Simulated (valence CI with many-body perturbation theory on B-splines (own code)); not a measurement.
Results of a calculation; reference values are marked as such.
**Ra16+: input, log and results**

Method: valence CI with perturbative core correlation (CI+MBPT): four valence electrons over a frozen Dirac-Fock core [Xe] 4f14, a basis of 9 s, 9 p, 10 d, 8 f, 5 g, 3 h, 1 i functions for each j, with the one-electron correlation potential Σ1 (screened to all orders), the two-electron term Σ2, the three-electron term Σ3, Breit, model QED; selected single and double excitations, second order for the rest (own B-spline code, finite nucleus).

Command, and the settings that its task file holds:

```sh
python run_cv.py task.json out
```

```
atom Ra  Z=88  mass_number=226  rms_radius_fm=5.7211
core [Xe] 4f14
valence 5d4
avg = 1
basis = L
breit = 1
cap = 40000
capref = 1200
cscale = 1
de = 0.0
dress = 0
eps = 2e-08
h = 0.27
hh = 1
l2 = 3
lcore = 6
maxit = 60
n2 = 5
natural = 1
nlev = 60
nno = [6, 6, 7, 6, 4, 3, 1]
nroot = 26
nsp = [3, 3, 3, 2, 1, 0, 0]
pt2 = 1
qed = 1
rpa = 1
s1 = 1
s2 = 1
s3 = 1
screen = 1
tol = 2e-05
```

Task: Roughly how long does this run take on one core of Arm Neoverse V1, and how much memory?

Result: 3.1 min on 1 thread of Arm Neoverse V1, with other jobs on the host, peak memory 1.3 GiB.

Log. The first blocks belong to the next ion, which gives the ionisation energy. Fields: 2J, parity (1 odd), roots, reference size, generating configurations, candidates as configurations/state functions, variational space P, stored matrix elements, Davidson steps; e2 is the range of second-order energies in hartree. The first line gives the box (bohr), its intervals, the orbitals and the steps of their self-consistent field. Window is the range of levels sought, series limit the energy at which the first omitted orbital would enter, core excitation an estimate of the first excitation out of the core, left out the lowest levels not solved, and shifts from estimates the range by which levels moved from their first estimate, all in cm⁻¹.

```
rmax 11.1 intervals 61 orbitals 81 references ['5d4', '5d3 6s', '5d3 5f', '5d3 6p'] scf 5 t 2.4
2J=3 par=0 roots 2 ref 37 generators 4 cand 3047/7525 P 1211/3089 nnz 2.8e+06 it 5
2J=3 par=0 roots 2 ref 37 generators 10 cand 7549/18985 P 1824/4731 nnz 5.4e+06 it 5
   second order: generators 17 cand 12866/30951 e2 -0.00002 -0.00002
reference levels 793, estimated 47, window 531763 1/cm; series limit 1943939, core excitation 664704
2J=0 par=0 roots 6 ref 25 generators 9 cand 16084/37934 P 4111/8000 nnz 8.4e+06 it 5
2J=0 par=0 roots 6 ref 25 generators 26 cand 37398/93765 P 6222/12912 nnz 1.5e+07 it 5
   second order: generators 57 cand 67378/172770 e2 -0.00009 -0.00002
2J=2 par=0 roots 5 ref 55 generators 12 cand 20648/129765 P 1671/7992 nnz 1.2e+07 it 5
2J=2 par=0 roots 5 ref 55 generators 19 cand 29036/174780 P 4625/23286 nnz 7.3e+07 it 7
   second order: generators 42 cand 59983/427243 e2 -0.00012 -0.00004
2J=4 par=0 roots 9 ref 83 generators 14 cand 22668/191156 P 1163/7997 nnz 1.3e+07 it 5
2J=4 par=0 roots 9 ref 83 generators 25 cand 36153/344911 P 3995/27647 nnz 1.2e+08 it 7
   second order: generators 53 cand 61676/635299 e2 -0.00037 -0.00011
2J=8 par=0 roots 8 ref 82 generators 11 cand 18289/204951 P 1029/7999 nnz 1.4e+07 it 5
2J=8 par=0 roots 8 ref 82 generators 25 cand 37564/431307 P 3344/26390 nnz 1.2e+08 it 8
   second order: generators 56 cand 70138/893249 e2 -0.00097 -0.00017
2J=6 par=0 roots 7 ref 86 generators 10 cand 18397/198398 P 983/7997 nnz 1.4e+07 it 5
2J=6 par=0 roots 7 ref 86 generators 22 cand 41961/439071 P 3153/25802 nnz 1.2e+08 it 9
   second order: generators 42 cand 67709/830356 e2 -0.00066 -0.00018
2J=10 par=0 roots 3 ref 61 generators 7 cand 14599/163024 P 1201/8000 nnz 1.3e+07 it 4
2J=10 par=0 roots 3 ref 61 generators 17 cand 34781/327958 P 3799/26968 nnz 1.2e+08 it 6
   second order: generators 38 cand 62589/712567 e2 -0.00032 -0.00018
2J=12 par=0 roots 2 ref 43 generators 2 cand 3808/23853 P 1186/7999 nnz 1.7e+07 it 4
2J=12 par=0 roots 2 ref 43 generators 8 cand 16790/190743 P 2838/19203 nnz 8.3e+07 it 5
   second order: generators 16 cand 27949/364330 e2 -0.00010 -0.00010
left out: unestimated 771418, estimated 726204, shifts from estimates -20 to 100
operators 7.6
```

The Davidson iterations converged.

No measured spectrum was set against this ion. As an estimate, terms of the open shell hold to 2 to 4 % of their energy, and close levels can change places. The list stops below the first excitations out of the core. Only levels of the ground parity were solved; by the run's estimate the other parity begins above the list, which can be wrong where configurations are misplaced.

* Valence energy: -58.34941 hartree
* Ionisation energy: 357.59 eV (NIST: 356 ± 3 eV (theoretical))
* Reference configurations for the orbitals: 5d4, 5d3 6s, 5d3 5f, 5d3 6p
* Radial orbitals: 81
* Box radius: 11.09 bohr
* Largest variational space: 27647
* Lowest levels: (5d3/2^4) J=0 0.0, (5d3/2^3 5d5/2) J=1 42305, (5d3/2^3 5d5/2) J=2 60842, (5d3/2^3 5d5/2) J=4 62422, (5d3/2^3 5d5/2) J=3 67278, (5d3/2^2 5d5/2^2) J=0 [a] 99912, (5d3/2^2 5d5/2^2) J=2 [a] 104040, (5d3/2^2 5d5/2^2) J=4 [a] 104240, (5d3/2^2 5d5/2^2) J=3 [a] 106680, (5d3/2^2 5d5/2^2) J=5 114320, (5d3/2^2 5d5/2^2) J=1 118340, (5d3/2^2 5d5/2^2) J=6 119880, (5d3/2^2 5d5/2^2) J=3 [b] 126250, (5d3/2^2 5d5/2^2) J=4 [b] 126360 cm⁻¹

Levels are named by their leading jj configuration (3d3/2^4 stands for four electrons in 3d with j = 3/2), which in mixed levels can hold well under half, so a name can repeat and another be missing. Letters in brackets count levels of one name in rising energy.
